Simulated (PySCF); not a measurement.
Isomers of C3H10N2Si2, one GFN2-xTB conformer each. Single-point energies are computed at PBE0/pcSseg-1 (PySCF, gas phase, no added dispersion term), electronic only.

**Question.** Rank them by PBE0/pcSseg-1 energy, lowest first (kJ/mol).
A. `[CH2:1]=[C:2]([CH3:3])[SiH:4]1[NH:5][SiH2:6][NH:7]1` with C1–C2–Si4–N5 -130°
B. `[CH2:1]1[CH2:2][CH:3]1[N:4]1[SiH2:5][NH:6][SiH2:7]1` with C2–C3–N4–Si5 123°

**Answer.** A (0.0), B (93.7).

As drawn, the lower has an Si–C bond and a C=C bond outside aromatic rings, which the higher lacks; the higher has a three-membered ring, which the lower lacks. GFN2-xTB itself gives, in the same order: 61.3, 0.0. GFN2-xTB puts C1CC1N1[SiH2]N[SiH2]1 lowest instead.

**Question.** Which frontier levels, dipoles and rotational constants go with these structures?

**Answer.** 
```tsv
SMILES	HOMO (eV, PBE0/pcSseg-1)	LUMO (eV)	dipole (D)	A, B, C (MHz)
C=C(C)[SiH]1N[SiH2]N1	-6.84	-0.50	0.28	3954, 1130, 1055
C1CC1N1[SiH2]N[SiH2]1	-6.03	-0.29	0.44	3463, 1354, 1080
```

Time and hardware: of two timed runs behind this (PBE0/pcSseg-1 NMR shielding; inputs of 17 atoms), the shorter needed 27 s of wall time and the longer 32 s, on one thread of Arm Neoverse V1 or Intel Xeon. The hosts were shared, so the times are rough.
